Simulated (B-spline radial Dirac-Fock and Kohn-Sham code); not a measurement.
Electron momentum distribution of Pu: Compton profiles

System: neutral plutonium, configuration [Rn] 5f7 7s1 (not the ground configuration).

Level of theory: the impulse approximation on Dirac-Fock densities; a radial B-spline solver. pz is in atomic units of momentum; subshell profiles are per electron, for a selection of subshells; open shells are spread over both j values by their weights.

```
 pz   J total   J 4p3/2   J 6s1/2   J 6p3/2   J 7s1/2
0.2     11.59    0.0772     0.525     0.455      1.04
0.3     10.86    0.0772     0.485     0.449     0.424
0.4     10.40    0.0772     0.434     0.435     0.146
0.5     10.06    0.0772     0.378     0.413    0.0666
0.6     9.734    0.0772     0.319     0.381    0.0554
0.8     8.962    0.0772     0.211     0.297    0.0503
  1     8.140    0.0771     0.130     0.206    0.0326
1.2     7.404    0.0770    0.0795     0.130    0.0171
1.4     6.807    0.0767    0.0544    0.0760   0.00821
1.6     6.336    0.0764    0.0452    0.0437   0.00426
1.8     5.953    0.0759    0.0434    0.0272   0.00291
  2     5.619    0.0753    0.0432    0.0203   0.00262
2.5     4.859    0.0729    0.0368    0.0180   0.00246
  3     4.143    0.0693    0.0234    0.0161   0.00169
  4     3.040    0.0583   0.00686   0.00671  0.000462
  5     2.437    0.0444   0.00490   0.00227  0.000276
  7     1.809    0.0195   0.00290   0.00163  0.000172
 10     1.123   0.00629  0.000616  0.000454  3.48e-05
 15    0.5565   0.00501  0.000351  0.000174  1.99e-05
 20    0.3194   0.00200  7.55e-05  8.47e-05  4.26e-06
 30    0.1294  0.000390  4.67e-05  1.25e-05  2.61e-06
 40   0.06255  0.000347  1.47e-05  1.11e-05    < 1e-6
 60   0.02066  0.000111  1.76e-06  3.68e-06    < 1e-6
100  0.004955  8.48e-06  1.17e-06    < 1e-6    < 1e-6
```

Q: What is the peak value J(0), and which subshell contributes most to it?

A: J(0) = 12.88. The 7s1/2 subshell gives the largest part, 17 %.

Mean momentum ⟨p⟩ by subshell (a.u.): 1s1/2 116, 2s1/2 41.2, 2p1/2 53.4, 2p3/2 42.4, 3s1/2 20.4, 3p1/2 24.2, 3p3/2 20.9, 3d3/2 25.1, 3d5/2 24.2, 4s1/2 10.9, 4p1/2 12.3, 4p3/2 10.9, 4d3/2 12.3, 4d5/2 11.9, 4f5/2 13.0, 4f7/2 12.8, 5s1/2 5.46, 5p1/2 5.88, 5p3/2 5.24, 5d3/2 5.31, 5d5/2 5.12, 5f5/2 3.61, 5f7/2 3.42, 6s1/2 2.23, 6p1/2 2.25, 6p3/2 1.86, 7s1/2 0.450.

Values without a named source are computed, but for edge energies of neutral atoms, which are taken from tables.
